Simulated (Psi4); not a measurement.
Ni(CO)₄, charge +2, run as a closed-shell singlet (for a d⁸ centre in this near-tetrahedral shape a triplet is expected to lie lower), at a GFN2-xTB geometry of the parent state (such geometries of metal compounds can be far from the true shape) (a state made from the parent by changing its charge).

Here is a job for Psi4.
```
memory 2 GB

molecule mol {
2 1
Ni   -0.000036   -0.007737    0.019609
O     1.939237    1.490328   -1.618852
C     1.192848    0.915000   -0.991112
O     1.443173   -1.426183    2.163261
C     0.885472   -0.880792    1.342485
O    -1.421998   -1.962631   -1.668037
C    -0.875479   -1.212073   -1.019873
O    -1.947519    1.869104    1.192875
C    -1.199273    1.147447    0.744024
}

set {
  basis def2-svp
  reference rks
}

energy('cam-b3lyp')
print_variables()
```

**Question.** Give the nuclear repulsion energy of this geometry, which doesn't depend on the functional or basis.

**Answer.** 604.4574 Eh

**Question.** What is the computed number of basis functions (CAM-B3LYP/def2-SVP)?

**Answer.** 143

**Question.** Predict the total energy from CAM-B3LYP/def2-SVP.

**Answer.** -1960.153289 Ha
